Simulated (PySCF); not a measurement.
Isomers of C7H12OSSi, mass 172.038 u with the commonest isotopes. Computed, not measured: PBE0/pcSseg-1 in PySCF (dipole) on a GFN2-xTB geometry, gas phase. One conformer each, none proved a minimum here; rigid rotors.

**Question.** Order these by rotational constant A, smallest first.
A. `[CH3:1][O:2][C:3]1=[CH:4][C@@H:5]([C:6]([CH3:7])=[S:8])[SiH2:9][CH2:10]1` with C1–O2–C3–C4 0°, C4–C5–C6–C7 31°
B. `[O:1]=[CH:2][CH2:3][C:4]1=[C:5]([CH2:6][CH2:7][SH:8])[SiH2:9][CH2:10]1` with O1–C2–C3–C4 15°, C2–C3–C4–C5 -109°, C4–C5–C6–C7 104°, C5–C6–C7–S8 -73°, C6–C7–S8–H 60°
C. `[CH2:1]=[C:2]([CH3:3])/[CH:4]=[CH:5]/[Si@H:6]1[O:7][CH2:8][CH2:9][S:10]1` with C1–C2–C4–C5 -178°, C4–C5–Si6–O7 9°, C5–Si6–O7–C8 113°, Si6–O7–C8–C9 30°, O7–C8–C9–S10 -44°, C8–C9–S10–Si6 34°
D. `[CH:1]#[C:2]/[CH:3]=[C:4](/[SiH:5]([CH3:6])[CH3:7])[S@@:8]([CH3:9])=[O:10]` with C3–C4–Si5–C6 105°, C3–C4–S8–C9 85°
E. `[CH2:1]=[C:2]1[C@@H:3]([CH:4]2[CH2:5][CH2:6]2)[CH2:7][S:8][Si@@H:9]1[OH:10]` with C2–C3–C4–C5 -153°, S8–Si9–O10–H -42°, C1–C2–C3–C4 102°, C3–C4–C5–C6 110°, C2–C3–C7–S8 -45°, C3–C7–S8–Si9 26°

**Answer.** B (1052 MHz), D (1262 MHz), E (1568 MHz), A (1714 MHz), C (2172 MHz).

**Question.** Order these by rotational constant C, smallest first.
A. `[CH:1]#[C:2]/[CH:3]=[C:4](/[SiH:5]([CH3:6])[CH3:7])[S@@:8]([CH3:9])=[O:10]` with C3–C4–Si5–C6 105°, C3–C4–S8–C9 85°
B. `[CH3:1][O:2][C:3]1=[CH:4][C@@H:5]([C:6]([CH3:7])=[S:8])[SiH2:9][CH2:10]1` with C1–O2–C3–C4 0°, C4–C5–C6–C7 31°
C. `[CH2:1]=[C:2]1[C@@H:3]([CH:4]2[CH2:5][CH2:6]2)[CH2:7][S:8][Si@@H:9]1[OH:10]` with C2–C3–C4–C5 -153°, S8–Si9–O10–H -42°, C1–C2–C3–C4 102°, C3–C4–C5–C6 110°, C2–C3–C7–S8 -45°, C3–C7–S8–Si9 26°
D. `[CH2:1]=[C:2]([CH3:3])/[CH:4]=[CH:5]/[Si@H:6]1[O:7][CH2:8][CH2:9][S:10]1` with C1–C2–C4–C5 -178°, C4–C5–Si6–O7 9°, C5–Si6–O7–C8 113°, Si6–O7–C8–C9 30°, O7–C8–C9–S10 -44°, C8–C9–S10–Si6 34°

**Answer.** D (412.1 MHz), B (485.0 MHz), A (574.4 MHz), C (598.1 MHz).

**Question.** Order these by out-of-plane moment Σ m c² = (Ia + Ib − Ic)/2, smallest first.
A. `[CH2:1]=[C:2]1[C@@H:3]([CH:4]2[CH2:5][CH2:6]2)[CH2:7][S:8][Si@@H:9]1[OH:10]` with C2–C3–C4–C5 -153°, S8–Si9–O10–H -42°, C1–C2–C3–C4 102°, C3–C4–C5–C6 110°, C2–C3–C7–S8 -45°, C3–C7–S8–Si9 26°
B. `[CH3:1][O:2][C:3]1=[CH:4][C@@H:5]([C:6]([CH3:7])=[S:8])[SiH2:9][CH2:10]1` with C1–O2–C3–C4 0°, C4–C5–C6–C7 31°
C. `[CH:1]#[C:2]/[CH:3]=[C:4](/[SiH:5]([CH3:6])[CH3:7])[S@@:8]([CH3:9])=[O:10]` with C3–C4–Si5–C6 105°, C3–C4–S8–C9 85°
D. `[CH2:1]=[C:2]([CH3:3])/[CH:4]=[CH:5]/[Si@H:6]1[O:7][CH2:8][CH2:9][S:10]1` with C1–C2–C4–C5 -178°, C4–C5–Si6–O7 9°, C5–Si6–O7–C8 113°, Si6–O7–C8–C9 30°, O7–C8–C9–S10 -44°, C8–C9–S10–Si6 34°
E. `[O:1]=[CH:2][CH2:3][C:4]1=[C:5]([CH2:6][CH2:7][SH:8])[SiH2:9][CH2:10]1` with O1–C2–C3–C4 15°, C2–C3–C4–C5 -109°, C4–C5–C6–C7 104°, C5–C6–C7–S8 -73°, C6–C7–S8–H 60°

**Answer.** B (57.94 u·Å²), D (59.70 u·Å²), A (75.20 u·Å²), E (93.74 u·Å²), C (94.50 u·Å²).

| SMILES | point group | Ia (u·Å²) | Ib (u·Å²) | Ic (u·Å²) | κ | μa (D) | μb (D) | μc (D) |
| --- | --- | --- | --- | --- | --- | --- | --- | --- |
| C=C1[C@@H](C2CC2)CS[Si@@H]1O | C1 | 322.39 | 672.94 | 844.93 | -0.68 | 1.26 | 1.21 | 1.88 |
| C#C/C=C(/[SiH](C)C)[S@@](C)=O | C1 | 400.42 | 668.40 | 879.82 | -0.47 | 1.62 | 2.52 | 1.18 |
| O=CCC1=C(CCS)[SiH2]C1 | C1 | 480.57 | 571.82 | 864.92 | 0.28 | 2.21 | 0.02 | 2.61 |
| C=C(C)/C=C/[Si@H]1OCCS1 | C1 | 232.71 | 1113.02 | 1226.32 | -0.95 | 0.69 | 1.01 | 0.41 |
| COC1=C[C@@H](C(C)=S)[SiH2]C1 | C1 | 294.81 | 863.09 | 1042.03 | -0.84 | 3.79 | 0.41 | 0.57 |

Cost: 5 timed runs behind this (PBE0/pcSseg-1 NMR shielding; inputs of 22 atoms) needed 2 to 2.2 min of wall time each (median 2.1 min), on one thread of Arm Neoverse N1. The hosts were shared, so the times are rough.
